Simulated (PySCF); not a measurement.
Isomers of C5H11OP.

All values: CAM-B3LYP/def2-SVPD (PySCF) at GFN2-xTB geometries, gas phase, one conformer each. Core orbitals are frozen in the response; Δα² is half the sum of the squared differences of the principal polarisabilities.

Problem. Rank by HOMO energy, highest first.
A. `[CH3:1][CH2:2][C@@H:3]1[CH2:4][CH2:5][P@@H:6]1=[O:7]` with C1–C2–C3–C4 177°, C2–C3–C4–C5 -95°, C3–C4–C5–P6 -18°, C4–C5–P6–O7 138°, C2–C3–P6–C5 101°
B. `[CH3:1][CH2:2][P:3]1(=[O:4])[CH2:5][CH2:6][CH2:7]1` with C1–C2–P3–O4 56°, C2–P3–C5–C6 91°, P3–C5–C6–C7 17°, C5–C6–C7–P3 -17°, C2–P3–C7–C6 -91°
C. `[CH3:1][C:2](=[O:3])[PH:4][CH:5]([CH3:6])[CH3:7]` with C1–C2–P4–C5 138°, C2–P4–C5–C6 -48°
D. `[CH3:1][CH2:2][P@@:3]1(=[O:4])[CH2:5][C@@H:6]1[CH3:7]` with C1–C2–P3–O4 -60°
E. `[CH3:1][P:2]1[CH2:3][CH2:4][O:5][CH2:6][CH2:7]1` with C1–P2–C3–C4 155°, P2–C3–C4–O5 -65°, C3–C4–O5–C6 66°, C4–O5–C6–C7 -66°

Solution. E (-7.95 eV), C (-8.13 eV), D (-8.26 eV), B (-8.85 eV), A (-9.06 eV).

Problem. Rank by HOMO–LUMO gap, lowest first.
A. `[CH3:1][CH2:2][P:3]1(=[O:4])[CH2:5][CH2:6][CH2:7]1` with C1–C2–P3–O4 56°, C2–P3–C5–C6 91°, P3–C5–C6–C7 17°, C5–C6–C7–P3 -17°, C2–P3–C7–C6 -91°
B. `[CH3:1][CH2:2][P@@:3]1(=[O:4])[CH2:5][C@@H:6]1[CH3:7]` with C1–C2–P3–O4 -60°
C. `[CH3:1][C:2](=[O:3])[PH:4][CH:5]([CH3:6])[CH3:7]` with C1–C2–P4–C5 138°, C2–P4–C5–C6 -48°
D. `[CH3:1][CH:2]([CH3:3])[P:4]1(=[O:5])[CH2:6][CH2:7]1` with C1–C2–P4–O5 -172°
E. `[CH3:1][CH2:2][C@@H:3]1[CH2:4][CH2:5][P@@H:6]1=[O:7]` with C1–C2–C3–C4 177°, C2–C3–C4–C5 -95°, C3–C4–C5–P6 -18°, C4–C5–P6–O7 138°, C2–C3–P6–C5 101°

Solution. C (8.37 eV), B (9.27 eV), D (9.47 eV), A (9.95 eV), E (10.26 eV).

Problem. Rank by dipole moment, lowest first.
A. `[OH:1][CH2:2][PH:3][CH:4]1[CH2:5][CH2:6][CH2:7]1` with H–O1–C2–P3 -61°, O1–C2–P3–C4 -168°, C2–P3–C4–C5 60°, P3–C4–C5–C6 132°, C4–C5–C6–C7 -12°, C5–C6–C7–C4 12°, P3–C4–C7–C6 -135°
B. `[CH3:1][CH2:2][C@H:3]1[CH2:4][P@H:5](=[O:6])[CH2:7]1` with C1–C2–C3–C4 177°, C2–C3–C4–P5 101°, C3–C4–P5–O6 135°, C4–P5–C7–C3 -14°, C2–C3–C7–P5 -100°
C. `[CH3:1][C:2](=[O:3])[PH:4][CH:5]([CH3:6])[CH3:7]` with C1–C2–P4–C5 138°, C2–P4–C5–C6 -48°
D. `[CH3:1][P:2]1[CH2:3][CH2:4][O:5][CH2:6][CH2:7]1` with C1–P2–C3–C4 155°, P2–C3–C4–O5 -65°, C3–C4–O5–C6 66°, C4–O5–C6–C7 -66°
E. `[CH3:1][CH:2]([CH3:3])[P:4]1(=[O:5])[CH2:6][CH2:7]1` with C1–C2–P4–O5 -172°
F. `[CH2:1]=[CH:2][P@:3]([CH3:4])(=[O:5])[CH2:6][CH3:7]` with C1–C2–P3–C4 126°, C2–P3–C6–C7 180°

Solution. D (1.10 D), A (1.87 D), C (2.40 D), F (4.02 D), E (4.43 D), B (4.72 D).

All values together:

| SMILES | μ (D) | HOMO (eV) | LUMO (eV) | α (Å³) | Δα (Å³) |
| --- | --- | --- | --- | --- | --- |
| OCPC1CCC1 | 1.87 | -8.17 | 1.07 | 13.09 | 4.35 |
| C=C[P@](C)(=O)CC | 4.02 | -8.95 | 0.57 | 12.81 | 3.82 |
| CC(=O)PC(C)C | 2.40 | -8.13 | 0.23 | 13.23 | 3.03 |
| CC(C)P1(=O)CC1 | 4.43 | -8.37 | 1.10 | 12.35 | 2.72 |
| CC[C@H]1C[P@H](=O)C1 | 4.72 | -9.11 | 1.17 | 12.12 | 3.25 |
| CCP1(=O)CCC1 | 4.32 | -8.85 | 1.10 | 12.19 | 2.47 |
| CP1CCOCC1 | 1.10 | -7.95 | 1.44 | 12.94 | 2.75 |
| CCCPC(C)=O | 2.36 | -8.15 | 0.30 | 13.35 | 3.54 |
| CC[C@@H]1CC[P@@H]1=O | 4.17 | -9.06 | 1.20 | 12.10 | 2.07 |
| CC[P@@]1(=O)C[C@@H]1C | 4.19 | -8.26 | 1.01 | 12.54 | 4.03 |

Conformers: `[OH:1][CH2:2][PH:3][CH:4]1[CH2:5][CH2:6][CH2:7]1` with H–O1–C2–P3 -61°, O1–C2–P3–C4 -168°, C2–P3–C4–C5 60°, P3–C4–C5–C6 132°, C4–C5–C6–C7 -12°, C5–C6–C7–C4 12°, P3–C4–C7–C6 -135°; `[CH2:1]=[CH:2][P@:3]([CH3:4])(=[O:5])[CH2:6][CH3:7]` with C1–C2–P3–C4 126°, C2–P3–C6–C7 180°; `[CH3:1][C:2](=[O:3])[PH:4][CH:5]([CH3:6])[CH3:7]` with C1–C2–P4–C5 138°, C2–P4–C5–C6 -48°; `[CH3:1][CH:2]([CH3:3])[P:4]1(=[O:5])[CH2:6][CH2:7]1` with C1–C2–P4–O5 -172°; `[CH3:1][CH2:2][C@H:3]1[CH2:4][P@H:5](=[O:6])[CH2:7]1` with C1–C2–C3–C4 177°, C2–C3–C4–P5 101°, C3–C4–P5–O6 135°, C4–P5–C7–C3 -14°, C2–C3–C7–P5 -100°; `[CH3:1][CH2:2][P:3]1(=[O:4])[CH2:5][CH2:6][CH2:7]1` with C1–C2–P3–O4 56°, C2–P3–C5–C6 91°, P3–C5–C6–C7 17°, C5–C6–C7–P3 -17°, C2–P3–C7–C6 -91°; `[CH3:1][P:2]1[CH2:3][CH2:4][O:5][CH2:6][CH2:7]1` with C1–P2–C3–C4 155°, P2–C3–C4–O5 -65°, C3–C4–O5–C6 66°, C4–O5–C6–C7 -66°; `[CH3:1][CH2:2][CH2:3][PH:4][C:5]([CH3:6])=[O:7]` with C1–C2–C3–P4 -179°, C2–C3–P4–C5 65°, C3–P4–C5–C6 -146°; `[CH3:1][CH2:2][C@@H:3]1[CH2:4][CH2:5][P@@H:6]1=[O:7]` with C1–C2–C3–C4 177°, C2–C3–C4–C5 -95°, C3–C4–C5–P6 -18°, C4–C5–P6–O7 138°, C2–C3–P6–C5 101°; `[CH3:1][CH2:2][P@@:3]1(=[O:4])[CH2:5][C@@H:6]1[CH3:7]` with C1–C2–P3–O4 -60°.

Cost: 10 timed runs behind this (TDDFT CAM-B3LYP/def2-SVPD; inputs of 18 atoms) needed 53 s to 2.3 min of wall time each (median 1.7 min), on one thread of Arm Neoverse N1 or Arm Neoverse V1 (where recorded). Some hosts were shared with other jobs, which can slow a run.
